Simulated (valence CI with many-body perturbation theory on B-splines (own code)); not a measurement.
Fl33+: electric-dipole lines

Method: relativistic CI+MBPT: three valence electrons over a frozen Dirac-Fock core [Xe] 4f14 5d10, a basis of 7 s, 7 p, 7 d, 7 f, 4 g, 2 h functions for each j, with the one-electron correlation potential Σ1 (screened to all orders), the two-electron term Σ2, the three-electron term Σ3, Breit, model QED; selected single and double excitations, second order for the rest, scaled by the run's own slope (own B-spline code, finite nucleus).

No measured spectrum was set against this ion. As an estimate, large intervals hold to a few tenths of a per cent, small ones and those within an open d or f shell to about a per cent. Excitations out of the core, of the other parity, are not computed and may begin above about 169 eV (a cautious bound); beyond it only levels of the ground parity were kept, without lifetimes. The start configuration was taken from a lighter ion of the sequence.

Lines 1 to 50 of 545 in falling wavelength, among levels below 168.88 eV, chosen from the strongest by gf and those to the six lowest levels. Wavelengths and rates use the calculated energies. Electric multipoles are in the length gauge, E1 and E2 with the static RPA response of the core. Weak lines are less certain than strong ones. Lines between different terms over intervals too small for the method are left out, as are lines whose strength nearly cancels.

Levels are named by their leading jj configuration (3d3/2^4 stands for four electrons in 3d with j = 3/2), which in mixed levels can hold well under half, so a name can repeat and another be missing. Letters in brackets count levels of one name in rising energy.

```tsv
λ vac (nm)	Upper	Lower	A (s⁻¹)	S (a.u.)
139.0	(5f5/2^2 6s) J=7/2	(5f5/2^2 5f7/2) J=5/2 [a]	9.79e+01	1.04e-06
122.5	(5f5/2^2 6s) J=7/2	(5f5/2^2 5f7/2) J=9/2 [a]	2.58e+03	1.87e-05
111.1	(5f5/2^2 6s) J=3/2	(5f5/2^2 5f7/2) J=5/2 [a]	1.76e+03	4.77e-06
108.9	(5f5/2^2 6s) J=9/2	(5f5/2^2 5f7/2) J=9/2 [a]	1.71e+03	1.09e-05
102.5	(5f5/2^2 6s) J=5/2	(5f5/2^2 5f7/2) J=5/2 [a]	2.55e+04	8.15e-05
93.17	(5f5/2^2 6s) J=9/2	(5f5/2^2 5f7/2) J=11/2 [a]	3.18e+02	1.27e-06
81.13	(5f5/2^2 6s) J=7/2	(5f5/2^3) J=5/2	1.79e+02	3.77e-07
70.74	(5f5/2^2 6s) J=3/2	(5f5/2^3) J=5/2	1.97e+05	1.38e-04
67.18	(5f5/2^2 6s) J=5/2	(5f5/2^3) J=5/2	2.79e+04	2.50e-05
62.46	(5f5/2^2 6s) J=3/2	(5f5/2^3) J=3/2	3.23e+05	1.55e-04
62.39	(5f5/2 5f7/2 6s) J=7/2 [a]	(5f5/2^2 5f7/2) J=5/2 [a]	7.70e+04	7.38e-05
60.89	(5f5/2 5f7/2 6s) J=11/2 [a]	(5f5/2^2 5f7/2) J=9/2 [a]	7.77e+03	1.04e-05
59.90	(5f5/2 5f7/2 6s) J=9/2 [a]	(5f5/2^2 5f7/2) J=9/2 [a]	5.53e+01	5.86e-08
59.67	(5f5/2^2 6s) J=5/2	(5f5/2^3) J=3/2	8.19e+05	5.15e-04
59.01	(5f5/2 5f7/2 6s) J=5/2 [a]	(5f5/2^2 5f7/2) J=5/2 [a]	5.90e+04	3.59e-05
58.84	(5f5/2^2 6s) J=7/2	(5f5/2^3) J=9/2	2.62e+04	2.10e-05
58.83	(5f5/2 5f7/2 6s) J=7/2 [a]	(5f5/2^2 5f7/2) J=9/2 [a]	4.74e+04	3.81e-05
57.45	(5f5/2 5f7/2 6s) J=7/2 [b]	(5f5/2^2 5f7/2) J=5/2 [a]	9.40e+04	7.04e-05
56.04	(5f5/2 5f7/2 6s) J=9/2 [b]	(5f5/2^2 5f7/2) J=9/2 [a]	1.35e+05	1.17e-04
55.65	(5f5/2 5f7/2 6s) J=11/2 [a]	(5f5/2^2 5f7/2) J=11/2 [a]	4.72e+04	4.82e-05
55.50	(5f5/2^2 6s) J=9/2	(5f5/2^3) J=9/2	1.10e+05	9.29e-05
54.82	(5f5/2 5f7/2 6s) J=9/2 [a]	(5f5/2^2 5f7/2) J=11/2 [a]	7.29e+04	5.93e-05
54.42	(5f5/2 5f7/2 6s) J=7/2 [b]	(5f5/2^2 5f7/2) J=9/2 [a]	3.21e+05	2.04e-04
52.71	(5f5/2 5f7/2 6s) J=3/2 [a]	(5f5/2^2 5f7/2) J=5/2 [a]	1.17e+04	3.38e-06
52.69	(5f5/2 5f7/2 6s) J=5/2 [b]	(5f5/2^2 5f7/2) J=5/2 [a]	1.74e+04	7.52e-06
51.57	(5f5/2 5f7/2 6s) J=9/2 [b]	(5f5/2^2 5f7/2) J=11/2 [a]	3.75e+03	2.54e-06
49.37	(5f5/2 5f7/2 6s) J=3/2 [b]	(5f5/2^2 5f7/2) J=5/2 [a]	4.78e+04	1.14e-05
49.02	(5f5/2 5f7/2 6s) J=11/2 [b]	(5f5/2^2 5f7/2) J=9/2 [a]	1.65e+04	1.15e-05
47.40	(5f5/2^2 6s) J=1/2	(5f5/2^3) J=3/2	9.32e+04	9.80e-06
47.25	(5f5/2 5f7/2 6s) J=7/2 [a]	(5f5/2^3) J=5/2	3.07e+02	1.28e-07
47.21	(5f5/2 5f7/2 6s) J=13/2	(5f5/2^2 5f7/2) J=11/2 [a]	2.51e+04	1.83e-05
45.57	(5f5/2 5f7/2 6s) J=11/2 [b]	(5f5/2^2 5f7/2) J=11/2 [a]	2.98e+04	1.67e-05
45.29	(5f5/2 5f7/2 6s) J=5/2 [a]	(5f5/2^3) J=5/2	1.39e+04	3.83e-06
44.37	(5f5/2 5f7/2 6s) J=7/2 [b]	(5f5/2^3) J=5/2	8.47e+04	2.92e-05
41.75	(5f5/2 5f7/2 6s) J=5/2 [a]	(5f5/2^3) J=3/2	2.68e+05	5.78e-05
41.48	(5f5/2 5f7/2 6s) J=3/2 [a]	(5f5/2^3) J=5/2	4.20e+05	5.92e-05
41.47	(5f5/2 5f7/2 6s) J=5/2 [b]	(5f5/2^3) J=5/2	8.69e+04	1.84e-05
39.59	(5f5/2 5f7/2 6s) J=11/2 [a]	(5f5/2^3) J=9/2	1.59e+04	5.84e-06
39.39	(5f5/2 5f7/2 6s) J=3/2 [b]	(5f5/2^3) J=5/2	5.87e+05	7.08e-05
39.17	(5f5/2 5f7/2 6s) J=9/2 [a]	(5f5/2^3) J=9/2	6.52e+03	1.94e-06
39.02	(5f7/2^2 6s) J=9/2	(5f5/2^2 5f7/2) J=9/2 [a]	2.31e+05	6.78e-05
38.73	(5f7/2^2 6s) J=7/2	(5f5/2^2 5f7/2) J=5/2 [a]	3.83e+04	8.79e-06
38.71	(5f5/2 5f7/2 6s) J=7/2 [a]	(5f5/2^3) J=9/2	1.94e+05	4.44e-05
38.49	(5f5/2 5f7/2 6s) J=3/2 [a]	(5f5/2^3) J=3/2	3.19e+04	3.59e-06
38.48	(5f5/2 5f7/2 6s) J=5/2 [b]	(5f5/2^3) J=3/2	2.21e+03	3.73e-07
37.48	(5f5/2 5f7/2 6s) J=9/2 [b]	(5f5/2^3) J=9/2	6.16e+05	1.60e-04
37.41	(5f7/2^2 6s) J=11/2	(5f5/2^2 5f7/2) J=9/2 [a]	8.24e+03	2.56e-06
37.33	(5f7/2^2 6s) J=7/2	(5f5/2^2 5f7/2) J=9/2 [a]	7.44e+05	1.53e-04
37.03	(5f7/2^2 6s) J=13/2	(5f5/2^2 5f7/2) J=11/2 [a]	1.39e+03	4.88e-07
36.80	(5f7/2^2 6s) J=9/2	(5f5/2^2 5f7/2) J=11/2 [a]	1.88e+04	4.62e-06
```

Run time: the run behind this took 83 s (wall time) on one thread of Intel Xeon at 2.3 GHz. The host was shared with other jobs, which can slow a run.
